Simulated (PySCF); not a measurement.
As₂F₄Ga₂H₄, neutral, multiplicity 1. Atoms are numbered in the order given.

```xyz
12

Ga     0.6926    -1.3213     0.0155
Ga    -0.6926     1.3213     0.0155
As    -0.4073    -3.4341    -0.0830
H      0.2548    -3.8138     1.2391
H     -1.6052    -2.8137     0.6291
F      2.4104    -0.9832     0.0278
F      0.0000     0.0000    -1.2140
As     0.4073     3.4341    -0.0830
H     -0.2548     3.8138     1.2391
H      1.6052     2.8137     0.6291
F      0.0000     0.0000     1.2449
F     -2.4104     0.9832     0.0278
```
Charge 0, spin multiplicity 1.

The structure is a stationary point at PBE0-D3(BJ)/def2-SVP. The isomer is the one that the SMILES or the coordinates give; other isomers of the formula were not compared.

Level of theory: PBE0-D3(BJ)/def2-SVP (PySCF 2.14.0).

Frequencies are harmonic and unscaled.

Computed normal modes with their intensities:
| mode | ν (cm⁻¹) | IR (km/mol) | moving atoms (share of kinetic energy) |
|---|---|---|---|
| 1 | 14 | 1.6 | As 47 %, F 36 %, Ga 13 % |
| 2 | 38 | 0.3 | As 54 %, F 23 %, Ga 19 % |
| 3 | 58 | 0.0 | As 51 %, Ga 25 %, F 15 %, H 9 % |
| 4 | 68 | 0.8 | H 91 % |
| 5 | 68 | 3.8 | H 94 % |
| 6 | 105 | 3.1 | F 46 %, Ga 44 % |
| 7 | 110 | 21.5 | F 65 %, Ga 25 %, As 8 % |
| 8 | 131 | 0.0 | F 81 %, Ga 15 % |
| 9 | 138 | 16.7 | F 80 %, Ga 17 % |
| 10 | 185 | 0.1 | F 85 %, Ga 14 % |
| 11 | 193 | 0.0 | Ga 43 %, As 40 %, F 15 % |
| 12 | 219 | 34.3 | F 63 %, As 33 % |
| 13 | 292 | 42.1 | Ga 41 %, F 36 %, As 22 % |
| 14 | 311 | 0.0 | Ga 66 %, As 19 %, F 13 % |
| 15 | 376 | 0.1 | F 91 %, Ga 8 % |
| 16 | 432 | 65.1 | F 75 %, Ga 22 % |
| 17 | 467 | 403.8 | F 77 %, Ga 21 % |
| 18 | 505 | 0.1 | F 86 %, Ga 13 % |
| 19 | 577 | 4.4 | H 92 % |
| 20 | 579 | 0.1 | H 92 % |
| 21 | 623 | 1.4 | H 97 % |
| 22 | 624 | 0.0 | H 97 % |
| 23 | 709 | 0.1 | F 77 %, Ga 22 % |
| 24 | 710 | 139.6 | F 77 %, Ga 23 % |
| 25 | 993 | 6.1 | H 99 % |
| 26 | 993 | 21.8 | H 99 % |
| 27 | 2215 | 2.4 | H 99 % |
| 28 | 2216 | 90.3 | H 99 % |
| 29 | 2232 | 1.3 | H 99 % |
| 30 | 2232 | 105.1 | H 99 % |
